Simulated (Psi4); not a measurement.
Here is a job for Psi4.
```
memory 2 GB

molecule mol {
0 1
H     0.000000    0.000000    0.368583
H     0.000000    0.000000   -0.368583
}

set {
  basis 6-31g**
  reference rhf
  freeze_core true
  mp2_type conv
  scf_type pk
  puream true
  d_convergence 1e-8
}

energy('mp2')
print_variables()
```

### Question
What does this run give for the MP2 correlation energy, total energy, nuclear repulsion energy?

### Answer

| Item | Value |
|---|---|
| MP2 correlation energy | -0.0263 Eh |
| total energy | -1.1577 Eh |
| nuclear repulsion energy | 0.7179 Eh |
